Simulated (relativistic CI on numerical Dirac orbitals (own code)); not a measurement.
**Line list: Forbidden lines, Rg53+**

Calculated at this level of theory: Dirac-Coulomb-Breit CI, separate exchange-only KLI orbitals for each configuration, model QED, unscaled Slater integrals (own radial code, finite nucleus).

Configuration list (outside the closed core [Ar] 3d10): 4s2 4p6 4d10 4f12, 4s2 4p6 4d9 4f13, 4s2 4p6 4d10 4f11 5s, 4s2 4p6 4d8 4f14, 4s2 4p6 4d10 4f10 5s2, 4s2 4p5 4d10 4f13, 4s2 4p6 4d10 4f11 5p, 4s2 4p6 4d10 4f10 5s 5p, 4s2 4p6 4d9 4f12 5s, 4s2 4p4 4d10 4f14, 4s2 4p6 4d8 4f13 5s, 4s 4p6 4d10 4f13, 4s2 4p6 4d10 4f11 5f, 4s2 4p5 4d10 4f11 5s2, 4p6 4d10 4f14, 4s 4p6 4d9 4f14. Levels of other configurations are missing.

```csv
λ vac (nm),Lower,Upper,Type,A (s⁻¹),log gf
26.046,4s2 4p6 4d10 4f12 3H_6 [1],4s2 4p6 4d10 4f12 1I_6 [9],M1,1.27e+05,-4.78
28.062,4s2 4p6 4d10 4f11 5s 5I°_8 [14],4s2 4p6 4d10 4f11 5s 3K°_8 [32],M1,3.03e+05,-4.22
28.105,4s2 4p6 4d10 4f11 5s 3K°_8 [32],4s2 4p6 4d10 4f11 5s 1L°_8 [79],M1,2.75e+05,-4.26
29.137,4s2 4p6 4d10 4f11 5s 3I°_7 [15],4s2 4p6 4d10 4f11 5s 3K°_7 [36],M1,2.83e+05,-4.27
30.035,4s2 4p6 4d10 4f12 3F_3 [7],4s2 4p6 4d10 4f12 3F_2 [12],M1,5.77e+05,-4.41
32.422,4s2 4p6 4d10 4f11 5s 3H°_6 [18],4s2 4p6 4d10 4f11 5s 5G°_5 [38],M1,4.10e+05,-4.15
32.810,4s2 4p6 4d10 4f12 3H_5 [5],4s2 4p6 4d10 4f12 3H_4 [11],M1,6.46e+05,-4.03
32.859,4s2 4p6 4d10 4f11 5s 3G°_5 [19],4s2 4p6 4d10 4f11 5s 3G°_4 [40],M1,3.78e+05,-4.26
32.976,4s2 4p6 4d10 4f11 5s 3G°_5 [16],4s2 4p6 4d10 4f11 5s 5F°_4 [31],M1,4.53e+05,-4.18
33.183,4s2 4p6 4d10 4f11 5s 5I°_6 [27],4s2 4p6 4d10 4f11 5s 5I°_5 [62],M1,9.94e+05,-3.74
33.664,4s2 4p6 4d10 4f12 3F_4 [2],4s2 4p6 4d10 4f12 3F_3 [7],M1,4.05e+05,-4.32
34.244,4s2 4p6 4d10 4f11 5s 3F°_4 [17],4s2 4p6 4d10 4f11 5s 3G°_3 [34],M1,4.65e+05,-4.24
34.368,4s2 4p6 4d10 4f12 3F_4 [2],4s2 4p6 4d10 4f12 1G_4 [6],M1,2.45e+05,-4.41
34.585,4s2 4p6 4d10 4f12 1D_2 [3],4s2 4p6 4d10 4f12 3P_2 [8],M1,3.31e+05,-4.53
34.760,4s2 4p6 4d10 4f11 5s 5I°_8 [14],4s2 4p6 4d10 4f11 5s 5I°_7 [26],M1,6.71e+05,-3.74
35.010,4s2 4p6 4d10 4f12 3H_6 [1],4s2 4p6 4d10 4f12 3H_5 [5],M1,5.65e+05,-3.94
35.318,4s2 4p6 4d10 4f12 1G_4 [6],4s2 4p6 4d10 4f12 3H_4 [11],M1,1.52e+05,-4.59
35.331,4s2 4p6 4d10 4f11 5s 3G°_5 [16],4s2 4p6 4d10 4f11 5s 5F°_5 [28],M1,3.14e+05,-4.19
36.517,4s2 4p6 4d10 4f11 5s 3I°_7 [15],4s2 4p6 4d10 4f11 5s 5I°_6 [27],M1,6.43e+05,-3.78
36.792,4s2 4p6 4d10 4f11 5s 3F°_4 [17],4s2 4p6 4d10 4f11 5s 3H°_4 [29],M1,2.83e+05,-4.29
```

Terms are leading LS components. Brackets give the number of a level in order of energy, since labels repeat. The list gives strong lines, with weight on those to low levels, among the lowest 200 of 2843 levels, so that lines to higher ones, which can be the strongest, are missing. Levels whose partners in the same complex of configurations lie outside the list can be far off, and so can their lines. Rates are taken at the computed energies, electric ones in the length gauge.

At this charge energies of transitions that change n are usually good to better than 1 %, and those within a shell (Δn = 0) to a few per cent.

From the table, what is the radiative lifetime of 4s2 4p6 4d10 4f12 3H_4?

The listed rates from this level add up to about 7.98e+05 s⁻¹, 98 % of its decay; with all channels τ = 1.23e-06 s.

LS names give the leading component of a level, which can be under half, so a name can repeat, a term be missing and a line seem to break the LS rules.

The calculation behind this took 2.2 s of wall time on one thread (processor not recorded).
